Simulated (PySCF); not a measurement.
This PySCF input asks for the NMR shieldings of `C(F)(F)(F)[SiH]1C[SiH2]C1`, C$_{3}$H$_{7}$F$_{3}$Si$_{2}$; the geometry comes from GFN2-xTB.

```python
import basis_set_exchange as bse
import numpy as np
from pyscf import gto, dft
from pyscf.prop import nmr

atoms = """
F     2.609370    0.173574   -1.561693
C     2.051474    0.120513   -0.333551
F     2.999987   -0.389104    0.480392
F     1.881312    1.403176    0.052707
Si    0.391398   -0.893607   -0.298502
C    -0.935452    0.140301   -1.199577
Si   -1.698550    0.712086    0.481298
C    -0.485415   -0.513946    1.353554
H     0.778699   -2.240283   -0.713292
H    -0.565581    0.933171   -1.843482
H    -1.613970   -0.457062   -1.801228
H    -3.112001    0.365020    0.639449
H    -1.461228    2.117494    0.798547
H     0.136695   -0.086675    2.134916
H    -0.981153   -1.376666    1.788549
"""
names = dict.fromkeys(["F", "C", "Si", "H"], "pcSseg-1")
basis = {el: gto.basis.parse(bse.get_basis(n, elements=[el], fmt="nwchem")) for el, n in names.items()}
mol = gto.M(atom=atoms, basis=basis, charge=0, verbose=0)
mf = dft.RKS(mol, xc="PBE0")
mf.grids.level = 2
mf.grids.alignment = dft.numint.BLKSIZE   # the property module wants whole blocks of grid points
mf.conv_tol = 1e-9
mf.kernel()

calc = nmr.RKS(mf)   # GIAO
C = mf.mo_coeff
Co = C[:, mf.mo_occ > 0]
resp = mf.gen_response(singlet=True, hermi=2)
def vind(x):   # induced exchange potential for any number of trial vectors
    d = np.einsum("pi,xij,qj->xpq", C, 2 * x.reshape(-1, C.shape[1], Co.shape[1]), Co, optimize=True)
    return np.einsum("xpq,pi,qj->xij", resp(d - d.transpose(0, 2, 1)), C, Co, optimize=True).ravel()
mo1, _ = nmr.rhf.solve_mo1(calc, with_cphf=vind)
sigma = calc.kernel(mo1)
for i, s in enumerate(sigma):   # ppm
    w = np.linalg.eigvalsh((s + s.T) / 2)
    print("%2d %-2s iso %8.1f  s11 %8.1f  s22 %8.1f  s33 %8.1f" % (i, mol.atom_pure_symbol(i), w.mean(), *w))
```

Task: What does it print?

Result: 
```
 0 F  iso    249.0  s11    151.3  s22    262.8  s33    333.0
 1 C  iso     46.4  s11     42.3  s22     42.9  s33     53.9
 2 F  iso    249.2  s11    151.6  s22    262.7  s33    333.3
 3 F  iso    251.3  s11    153.6  s22    265.5  s33    334.8
 4 Si iso    359.0  s11    336.0  s22    346.7  s33    394.4
 5 C  iso    188.1  s11    164.8  s22    196.1  s33    203.3
 6 Si iso    383.2  s11    359.5  s22    365.9  s33    424.1
 7 C  iso    188.0  s11    164.7  s22    196.0  s33    203.3
 8 H  iso     26.5  s11     23.3  s22     24.6  s33     31.8
 9 H  iso     30.8  s11     26.4  s22     28.2  s33     37.9
10 H  iso     30.9  s11     26.7  s22     27.8  s33     38.1
11 H  iso     26.8  s11     23.5  s22     24.4  s33     32.4
12 H  iso     26.8  s11     24.1  s22     24.6  s33     31.6
13 H  iso     30.8  s11     26.4  s22     28.2  s33     37.9
14 H  iso     30.9  s11     26.7  s22     27.8  s33     38.1
```

These numbers come from an equivalent density-fitted implementation of the same equations, which agrees with the script to about 0.01 ppm for H and up to a few tenths of a ppm for heavy atoms, so last digits may differ.

Size and cost of the density-fitted run: 185 basis functions, 17 s wall time on 1 thread of an AMD EPYC 9R45 96-Core, shared host; peak memory 0.83 GiB.
